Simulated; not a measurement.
`COC(OC)(OC)OC` + H₂ → `COC(OC)OC` + CH₃OH  (hydrogenolysis of a C–O bond)

Computed with an electronic-structure code on PBE0-D4/def2-TZVP structures; ΔE is electronic, products minus reactants. CBS: MP2 limit from def2 TZ/QZ plus the TZ coupled-cluster correction, frozen cores. This one scheme is used for every species. Functionals use def2-TZVPP. B3LYP here is the variant with VWN-RPA as its local correlation; programs differ in this. HSE06 is defined as in plane-wave codes. One conformer a species, not always the lowest.

`COC(OC)(OC)OC`:

Z-matrix (Å, degrees):
```
C
O 1 1.415
H 1 1.092 2 111.2
H 1 1.089 2 106.2 3 119.2
H 1 1.093 2 111.1 3 -121.8
C 2 1.381 1 115.4 3 70.6
O 6 1.381 2 107.8 1 -176.9
O 6 1.381 2 107.8 1 -54.7
O 6 1.381 2 112.9 1 64.2
C 7 1.415 6 115.4 2 54.7
C 8 1.415 6 115.4 2 176.9
C 9 1.415 6 115.4 2 64.2
H 10 1.090 7 106.2 6 170.2
H 10 1.092 7 111.2 6 -70.6
H 10 1.093 7 111.1 6 51.3
H 11 1.093 8 111.1 6 51.3
H 11 1.092 8 111.2 6 -70.5
H 11 1.089 8 106.2 6 170.2
H 12 1.090 9 106.2 6 -170.2
H 12 1.093 9 111.1 6 -51.3
H 12 1.092 9 111.2 6 70.6
```

H₂:

Cartesian coordinates in Å:
```
H -0.349 -0.079 -0.104
H 0.349 0.079 0.104
```

`COC(OC)OC`:

```xyz
17

C    -1.515   -1.210   -1.386
O    -0.981   -1.074   -0.089
C     0.251   -0.460   -0.054
O     0.769   -0.536    1.217
C    -0.047    0.027    2.231
O     0.087    0.853   -0.500
C     1.307    1.523   -0.716
H    -0.808   -1.726   -2.050
H    -2.416   -1.815   -1.293
H    -1.767   -0.240   -1.821
H     0.979   -0.981   -0.702
H    -0.335    1.053    1.985
H    -0.948   -0.570    2.387
H     0.554    0.026    3.139
H     1.065    2.500   -1.131
H     1.867    1.652    0.215
H     1.938    0.978   -1.431
```

CH₃OH:

```xyz
6

C    -0.214    0.147    0.243
O     0.219   -0.815   -0.691
H    -1.164   -0.205    0.647
H    -0.383    1.130   -0.216
H     0.488    0.266    1.078
H     1.055   -0.524   -1.062
```

```tsv
level	ΔE (kJ/mol)	difference from CCSD(T)/CBS
PBE-D4	-28.6	-1.9
B97M-V	-22.3	4.4
PBE0-D4	-28.7	-2.0
B3LYP-D4	-27.8	-1.1
ωB97X-V	-21.1	5.6
revPBE	-51.6	-24.9
r2SCAN	-23.0	3.7
PBE0	-38.7	-12.0
r2SCANh	-24.4	2.3
HSE06	-38.9	-12.2
RPA@PBE/def2-TZVPP	-23.3	3.4
HF/def2-SVP	-27.1	-0.4
CCSD(T)/def2-SVP	-2.1	24.6
HF/def2-TZVPP	-44.9	-18.2
CCSD/def2-TZVPP	-29.9	-3.2
CCSD(T)/def2-TZVPP	-23.6	3.1
CCSD(T)/CBS	-26.7	0
```

Largest T1 diagnostic among the species: 0.011.

In def2-TZVPP, CCSD(T) changes the Hartree–Fock value by +21.3 kJ/mol (the triples alone add +6.3 kJ/mol) and MP2 changes it by +22.2 kJ/mol. At CCSD(T), def2-SVP lies +24.6 kJ/mol from the extrapolated value and def2-TZVPP +3.1 kJ/mol. The D4 term adds +17.2 kJ/mol with B3LYP and +10.0 kJ/mol with PBE0; it sums over pairs of atoms, weighted by their polarisabilities, and B3LYP, whose exchange is more repulsive, gets the larger term.

CCSD(T)/CBS has its own doubt, a few kJ/mol and more with outer-core shells, so smaller differences from it don't rank the levels.

Wall-clock times of runs on species here (2 to 21 atoms): CCSD(T)/def2-SVP single point (4 runs), 0.1 to 6.5 s each on 2 to 4 threads, plus one NVIDIA H100 GPU for 2 of the runs; PBE-D4/def2-TZVPP single point (4 runs), 0.1 to 9.5 s each on 2 to 4 threads, plus one NVIDIA H100 GPU for 2 of the runs; B3LYP-D4/def2-TZVPP single point (4 runs), 0.1 to 10 s each on 2 to 4 threads, plus one NVIDIA H100 GPU for 2 of the runs; B97M-V/def2-TZVPP single point (4 runs), 0.15 to 11 s each on 2 to 4 threads, plus one NVIDIA H100 GPU for 2 of the runs; PBE0-D4/def2-TZVP relaxation (4 runs), 0.15 to 29 s each on 2 to 4 threads, plus one NVIDIA H100 GPU for 2 of the runs; CCSD(T)/def2-TZVPP single point (4 runs), 0.1 to 39 s each on 2 to 4 threads, plus one NVIDIA H100 GPU for 2 of the runs. The processor was AMD EPYC 7R13 (where recorded). Some hosts and some GPUs were shared, so the times are rough. The program was a development build.
